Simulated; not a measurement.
A set of 12 reactions (ligand exchange), with CCSD(T)/CBS values in kJ/mol:

```csv
reaction,ΔE
`F[SiH](F)[Si](F)(F)F` + H₂Se → `F[SiH](F)[SeH]` + `F[SiH](F)F`,-98.4
`O[B](F)[GeH2][SiH3]` + `O[SiH2][SiH2]O` → `O[SiH2][SiH2]O[SiH3]` + `O[B](F)[GeH3]`,-79.3
`C[SiH](O)O[SiH3]` + HCl → `C[SiH](O)Cl` + `O[SiH3]`,21.6
`C[N](C)[Y]([OH])[O][SiH3]` + `[CH3][In]([OH])[F]` → `[CH3][In]([F])[O][SiH3]` + `C[N](C)[Y]([OH])[OH]`,7.4
`CC[Si]O[SiH3]` + `CCBS` → `CCBS[SiH3]` + `CC[Si]O`,42.4
`CC[SiH2][AlH2]` + NH₃ → `N[SiH2][AlH2]` + `CC`,-45.4
`F[SiH2]C(Cl)Br` + NH₃ → `N[SiH2]F` + `ClCBr`,-70.3
`C=C[SiH2][SiH2]Cl` + `O[SiH](O)S` → `O[SiH](O)S[SiH2]Cl` + `C=C[SiH3]`,-71.1
`C[N]([GeH3])[SiH2]F` + `O[SiH](F)F` → `F[SiH2]O[SiH](F)F` + `C[NH][GeH3]`,-41.7
`CC[SiH2][AlH2]` + `O[SiH3]` → `CC[SiH2]O[SiH3]` + `[AlH3]`,-111.0
`C#[C][Al]([CH3])[CH3]` + `CC(C)S` → `CC(C)[S][Al]([CH3])[CH3]` + `C#C`,-51.0
`OB([SiH3])Cl` + `CC(O)O` → `CC(O)O[SiH3]` + `OBCl`,-96.0
```

Gas-phase electronic energies from the program, PBE0-D4/def2-TZVP geometries. CCSD(T)/CBS is the MP2 limit (def2-TZVPP, def2-QZVPP) plus CCSD(T) − MP2 in def2-TZVPP, frozen cores. This one scheme is used for every species. Functionals use def2-TZVPP. B3LYP here is the variant with VWN-RPA as its local correlation; programs differ in this. def2 core potentials past Kr. For Br, Ge, In, Se, Y outer-core shells are correlated without core-valence functions, which leaves a few kJ/mol of doubt a bond. Scalar relativity is left out up to krypton. Each species was taken in one conformer, which may not be the lowest.

Task: Give the mean, mean absolute and largest difference (level minus CCSD(T)/CBS, kJ/mol) for: PBE-D4, PBE0-D4, B3LYP-D4, ωB97X-V, B2PLYP, PBE, r2SCAN, B3LYP, HF/def2-TZVPP, SCS-MP2/def2-TZVPP, CCSD(T)/def2-TZVPP, HF/def2-QZVPP, MP2/def2-QZVPP, SCS-MP2/def2-QZVPP. (An estimate is asked.)

Result: Computed: 
```json
{"level": "PBE-D4", "mean": "7.5", "mean absolute": "11.7", "largest": "26.4"}
{"level": "PBE0-D4", "mean": "4.2", "mean absolute": "7.2", "largest": "17.3"}
{"level": "B3LYP-D4", "mean": "0.6", "mean absolute": "3.9", "largest": "12.2"}
{"level": "ωB97X-V", "mean": "0.5", "mean absolute": "2.4", "largest": "9.6"}
{"level": "B2PLYP", "mean": "-1.4", "mean absolute": "4.2", "largest": "-8.6"}
{"level": "PBE", "mean": "7.1", "mean absolute": "12.2", "largest": "30.0"}
{"level": "r2SCAN", "mean": "0.9", "mean absolute": "4.0", "largest": "6.8"}
{"level": "B3LYP", "mean": "0.1", "mean absolute": "6.0", "largest": "-12.2"}
{"level": "HF/def2-TZVPP", "mean": "-8.7", "mean absolute": "15.4", "largest": "-26.7"}
{"level": "SCS-MP2/def2-TZVPP", "mean": "-3.1", "mean absolute": "5.3", "largest": "-11.1"}
{"level": "CCSD(T)/def2-TZVPP", "mean": "1.3", "mean absolute": "1.8", "largest": "3.5"}
{"level": "HF/def2-QZVPP", "mean": "-9.3", "mean absolute": "16.8", "largest": "-30.3"}
{"level": "MP2/def2-QZVPP", "mean": "-3.8", "mean absolute": "4.2", "largest": "-9.5"}
{"level": "SCS-MP2/def2-QZVPP", "mean": "-4.1", "mean absolute": "5.5", "largest": "-12.5"}
```

The largest T1 diagnostic in the set is 0.016, for `[CH3][In]([OH])[F]` (customary mark 0.02).

CCSD(T)/CBS is a level of theory with its own doubt, and the functionals carry their triple-zeta basis error, so these figures describe this set and don't rank the functionals.

Wall times of runs on species here (2 to 20 atoms): PBE-D4/def2-TZVPP single point (45 runs), 0.25 to 9.5 s each on 2 to 4 threads, plus one NVIDIA H100 GPU for 6 of the runs; B3LYP-D4/def2-TZVPP single point (45 runs), 0.25 to 22 s each on 2 to 4 threads, plus one NVIDIA H100 GPU for 6 of the runs; wB97X-V/def2-TZVPP single point (45 runs), 0.6 to 27 s each on 2 to 4 threads, plus one NVIDIA H100 GPU for 6 of the runs; MP2/def2-QZVPP single point (37 runs), 4.3 to 62 s each on 2 to 4 threads, plus one NVIDIA H100 GPU for 8 of the runs; PBE0-D4/def2-TZVP relaxation (45 runs), 0.65 s to 12 min each on 2 to 4 threads, plus one NVIDIA H100 GPU for 8 of the runs; PBE0-D4/def2-TZVP vibrational analysis (37 runs), 1.5 s to 4.3 min each on 2 to 4 threads, plus one NVIDIA H100 GPU for 4 of the runs. They ran on various AMD EPYC, Arm Neoverse and Intel Xeon processors (where recorded). Some hosts and some GPUs were shared, and the program was a development build.
